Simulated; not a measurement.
Program: an electronic-structure code.

The input (input.yaml):

```yaml
crystal:
  periodic: [false, false, false]
  atoms:
    - { symbol: C, position_ang: [-0.749595, 0.249834, 0.951663] }
    - { symbol: "N", position_ang: [0.345684, 0.231215, 0.367926] }
    - { symbol: B, position_ang: [0.811303, -0.223447, -0.88488] }
    - { symbol: F, position_ang: [1.292821, -1.436699, -1.031341] }
    - { symbol: F, position_ang: [0.867231, 0.580489, -1.922022] }
    - { symbol: H, position_ang: [-1.670736, -0.138488, 0.52795] }
    - { symbol: H, position_ang: [-0.835408, 0.669098, 1.945104] }
basis:
  gaussian: { orbitals: "6-31G*" }
hamiltonian:
  xc: hf
neb:
  order_check: false
  images: 7
  f_tol: 0.2
  max_iterations: 8
  final_atoms:
    - { symbol: C, position: [-1.12969073, -0.17570082, 1.12609719] }
    - { symbol: "N", position: [-0.15439625, 0.44286949, 0.4482122] }
    - { symbol: B, position: [0.60564829, -0.04002063, -0.67237947] }
    - { symbol: F, position: [0.39478382, -1.22649871, -1.17336445] }
    - { symbol: F, position: [1.52672689, 0.72343927, -1.20123217] }
    - { symbol: H, position: [-1.25175299, -1.15594558, 0.65670019] }
    - { symbol: H, position: [0.06998096, 1.36385898, 0.77036652] }
  initial_path: idpp
```

Run as:

```bash
$ dft run input.yaml --threads 1 --pin off --max-ram 2048MiB --backend cpu --events-out ev --progress --plain --runs-dir out
```

Q: What does the program answer?

A: The program refused the input.

```
Error: 7 input errors — fix all and re-run
  1. invalid value for `neb.final_atoms`: atom 0 takes position alone, and under basis.gaussian position_ang alone
  2. invalid value for `neb.final_atoms`: atom 1 takes position alone, and under basis.gaussian position_ang alone
  3. invalid value for `neb.final_atoms`: atom 2 takes position alone, and under basis.gaussian position_ang alone
  4. invalid value for `neb.final_atoms`: atom 3 takes position alone, and under basis.gaussian position_ang alone
  5. invalid value for `neb.final_atoms`: atom 4 takes position alone, and under basis.gaussian position_ang alone
  6. invalid value for `neb.final_atoms`: atom 5 takes position alone, and under basis.gaussian position_ang alone
  7. invalid value for `neb.final_atoms`: atom 6 takes position alone, and under basis.gaussian position_ang alone
```

Time and hardware: the run behind this (7 atoms in its input) lasted 0.02 s of wall time on one thread of AMD EPYC 9R45 (Zen 5). The host was shared, so the time is rough. The program was a development build.
